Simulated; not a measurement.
The numbers below are computed, except where a source is named.
Hf41+, configuration [Ar] 3d10 4s2 5s1 (not the ground configuration).

Code: a radial shooting solver on a logarithmic mesh with Libxc functionals. Model: non-relativistic Kohn-Sham, BLYP, spin-polarised, spherical densities, point nucleus; open shells are filled with parallel spins first (spin-orbit coupling, left out, can overturn this in heavy ions); relativity is left out, which matters for an element this heavy.

Energy parts (eV):
total: -359832.64
kinetic: 359788.31
electron-nucleus: -787874.04
Hartree: 74242.58
exchange-correlation: -5989.49

Orbitals (lengths in bohr, moments of r in powers of bohr; r(max) is where P^2 peaks):
| orbital | occ. | eigenvalue (eV) | r(max) | <r> | <1/r> |
|---|---|---|---|---|---|
| 1s up | 1 | -62160.55 | 0.01396 | 0.02104 | 71.46 |
| 1s down | 1 | -62160.11 | 0.01396 | 0.02104 | 71.46 |
| 2s up | 1 | -11750.86 | 0.07606 | 0.08886 | 16.76 |
| 2s down | 1 | -11750.57 | 0.07606 | 0.08886 | 16.76 |
| 2p up | 3 | -11339.10 | 0.05906 | 0.07518 | 16.79 |
| 2p down | 3 | -11338.80 | 0.05906 | 0.07518 | 16.79 |
| 3s up | 1 | -4042.006 | 0.2075 | 0.2222 | 6.557 |
| 3s down | 1 | -4041.510 | 0.2075 | 0.2222 | 6.558 |
| 3p up | 3 | -3856.617 | 0.1954 | 0.2119 | 6.506 |
| 3p down | 3 | -3856.137 | 0.1954 | 0.2119 | 6.507 |
| 3d up | 5 | -3517.346 | 0.1539 | 0.1854 | 6.415 |
| 3d down | 5 | -3516.940 | 0.1539 | 0.1854 | 6.416 |
| 4s up | 1 | -1984.671 | 0.4315 | 0.4349 | 3.315 |
| 4s down | 1 | -1983.467 | 0.4315 | 0.4346 | 3.317 |
| 4p up | 0 | -1904.668 | 0.4266 | 0.4309 | 3.268 |
| 4p down | 0 | -1903.427 | 0.4266 | 0.4305 | 3.270 |
| 4d up | 0 | -1765.621 | 0.4079 | 0.4169 | 3.174 |
| 4d down | 0 | -1764.362 | 0.4079 | 0.4165 | 3.176 |
| 5s up | 1 | -1184.818 | 0.7506 | 0.7210 | 2.001 |
| 5s down | 0 | -1177.390 | 0.7494 | 0.7217 | 2.002 |

The highest occupied level is 5s up at -1184.8 eV. The configuration is held as typed, so some empty levels lie below it. Summed over all electrons, <r^2> = 1.888 bohr^2, which gives a Langevin (diamagnetic) susceptibility term of -1.5 x 10^-6 cm^3/mol. The spin density at the nucleus is 452.6 e/bohr^3 (1s 1.1, 2s 0.3, 3s -0.3, 4s -0.8, 5s 452.2). Spin moment in Bohr magnetons: 1. The electron density at the nucleus is 2.682e+05 e/bohr^3.

Time and hardware: the run behind this needed 0.18 s of wall time on one thread (processor not recorded).
